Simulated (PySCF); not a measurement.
Gas-phase equilibrium of 1 mol NH3, 1.6 mol H2 at 2500 K and 0.00133 bar, among 8 species (NH, N2, H, H2, N2H2, N, NH3, NH2). Only gases are allowed; each row takes one source of thermochemistry for all species, and Cantera finds the minimum.

Method: PySCF energies (xtb for GFN2) plus ideal-gas RRHO corrections (1 bar). 'Table' is the NASA 1993 thermochemical table (part measured, part estimated). † marks an energy on the PBE0/def2-TZVP geometry and frequencies; other levels use their own. Open shells (unrestricted) among the columns below: NH (multiplicity 3), H (multiplicity 2), N (multiplicity 4); the rest are closed-shell singlets. GFN2 has no spin-polarisation term. The harmonic model lacks anharmonicity and excited electronic states, which grow with temperature; levels with a mode under 35 cm⁻¹ are left out. The table's entry may be an old estimate for NH (not checked at source).

Molecules larger than those listed are left out. Table species left out: N2H4.

Mole fractions:

```
thermochemistry      x H    x H2   x N2      x N    x NH
------------------  ----  ------  -----  -------  ------
table               0.46    0.44   0.11   2.6e-6  8.3e-8
GFN2-xTB            0.14    0.73   0.13  2.0e-11  1.1e-9
HF/def2-TZVP†       0.87  0.0074  0.020     0.10  7.2e-6
PBE0/def2-TZVP      0.64    0.27  0.095   3.6e-6  1.8e-7
r2SCAN/def2-TZVP†   0.54    0.36   0.10   6.4e-6  2.2e-7
LDA/def2-TZVP†      0.37    0.52   0.11   6.0e-8  1.2e-8
ωB97M-V/def2-TZVP†  0.51    0.38   0.10   2.3e-6  8.6e-8
```
The most sensitive of these is N: it spans a factor of 10^9.7 over these rows; at this temperature one factor of ten is RT ln 10 = 48 kJ/mol.
